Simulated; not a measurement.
An input meant for Al(NH2tBu)Et3 (C10H26AlN) (charge 0, singlet).

```yaml
crystal:
  periodic: [false, false, false]
  atoms:
    - {symbol: Al, position_ang: [-0.380946, 0.194801, -0.795543]}
    - {symbol: N, position_ang: [-0.385057, 0.147395, 1.306550]}
    - {symbol: C, position_ang: [0.498071, -0.703338, 2.179297]}
    - {symbol: C, position_ang: [-0.033908, -0.663754, 3.621565]}
    - {symbol: C, position_ang: [0.466797, -2.136874, 1.633195]}
    - {symbol: C, position_ang: [1.918123, -0.125910, 2.118661]}
    - {symbol: H, position_ang: [-0.297924, 1.134531, 1.601327]}
    - {symbol: H, position_ang: [-1.370315, -0.097202, 1.500668]}
    - {symbol: H, position_ang: [-0.047695, 0.373604, 4.017268]}
    - {symbol: H, position_ang: [0.605506, -1.271346, 4.292546]}
    - {symbol: H, position_ang: [-1.064878, -1.072507, 3.681372]}
    - {symbol: H, position_ang: [-0.566769, -2.539135, 1.613650]}
    - {symbol: H, position_ang: [0.867793, -2.176653, 0.601435]}
    - {symbol: H, position_ang: [1.080522, -2.802040, 2.271899]}
    - {symbol: H, position_ang: [2.307751, -0.126839, 1.083139]}
    - {symbol: H, position_ang: [1.943030, 0.917314, 2.499109]}
    - {symbol: H, position_ang: [2.599432, -0.729793, 2.749462]}
    - {symbol: C, position_ang: [1.518366, 0.141274, -1.439480]}
    - {symbol: C, position_ang: [1.598189, 0.363483, -2.962886]}
    - {symbol: H, position_ang: [2.013261, -0.824808, -1.183638]}
    - {symbol: H, position_ang: [2.121754, 0.926350, -0.926017]}
    - {symbol: H, position_ang: [2.639158, 0.367130, -3.357235]}
    - {symbol: H, position_ang: [1.050309, -0.424773, -3.524073]}
    - {symbol: H, position_ang: [1.142801, 1.333659, -3.260362]}
    - {symbol: C, position_ang: [-1.245334, 2.001423, -0.966077]}
    - {symbol: C, position_ang: [-0.427094, 3.178202, -0.410196]}
    - {symbol: H, position_ang: [-2.264046, 1.993821, -0.509633]}
    - {symbol: H, position_ang: [-1.437725, 2.175018, -2.050866]}
    - {symbol: H, position_ang: [-0.918182, 4.169758, -0.533141]}
    - {symbol: H, position_ang: [-0.220510, 3.081228, 0.683557]}
    - {symbol: H, position_ang: [0.569145, 3.251455, -0.898561]}
    - {symbol: C, position_ang: [-1.573415, -1.357614, -1.244105]}
    - {symbol: C, position_ang: [-2.199679, -1.262260, -2.647794]}
    - {symbol: H, position_ang: [-2.393048, -1.432187, -0.487942]}
    - {symbol: H, position_ang: [-1.016708, -2.318744, -1.152854]}
    - {symbol: H, position_ang: [-2.880481, -2.109197, -2.889647]}
    - {symbol: H, position_ang: [-2.792907, -0.330484, -2.771245]}
    - {symbol: H, position_ang: [-1.423398, -1.244998, -3.443416]}
basis:
  gaussian: {orbitals: def2-mTZVPP}
magnetization: {spin_polarized: true, initial_magnetization: 1}
hamiltonian: {xc: {name: wB97X-V}}
scf: {omitted_lower_state_checks: [starts]}
output: {forces: true}
```

```sh
$ dft run in.yaml --threads 4 --pin off --events-out ev --progress --plain --max-ram 6963MiB
```

Task: Predict how the program answers.

Result: The program refused the input. The number of unpaired electrons doesn't fit the electron count.
```
Error: a molecule whose nuclei and cores have a total charge of 106 cannot have a net charge of 0 together with 1 unpaired electrons
```

The run behind this (38 atoms in its input) lasted 0.05 s of wall time on 4 threads of Intel Xeon 6975P-C. The host was shared, so the time is rough. The program was a development build.
